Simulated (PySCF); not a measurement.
## Working with the constants of ThSi

ROHF-CCSD(T) constants of ThSi, triplet, about 0.1 electrons in the 5f shell (Mulliken) (basis Th ANO-RCC-VDZP, Si ANO-RCC-VDZP; spin-free X2C with a Gaussian nucleus; PySCF 2.14; masses 232.0380 and 27.9769 u):

- ωe: 337.9 cm⁻¹
- ωexe: 0.883 cm⁻¹
- Be: 0.094509 cm⁻¹
- αe: 0.000323 cm⁻¹
- De to Th (6d2 7s2) + Si: 2.86 eV

(1) What force constant and bond length do these constants imply?

(2) Estimate the centrifugal constant D from the Kratzer relation and find the Dunham coefficient a1.

Correlated steps freeze 39 core orbitals. Correlated levels converge slowly with the basis: in double zeta they bind strong bonds too weakly, by up to about 1 eV, and carry superposition errors of some tenths. Spin–orbit coupling is left out, which matters for elements this heavy, above all for dissociation energies. The CCSD T1 diagnostic is raised, a sign that a single reference may not be enough here. The state is the lowest single determinant that the PBE0 search found; with open d or f shells the true ground state can be another one.

Answers

(1) Reduced mass μred = 24.967 u; k = 5.8918×10⁻⁷·μred·ωe² (u, cm⁻¹, mdyn/Å) = 1.68 mdyn/Å; Re = √(16.8576/(μred·Be)) (u, cm⁻¹, Å) = 2.673 Å.

(2) D = 4Be³/ωe² = 2.96e-08 cm⁻¹; a1 = −1 − αeωe/(6Be²) = -3.04.
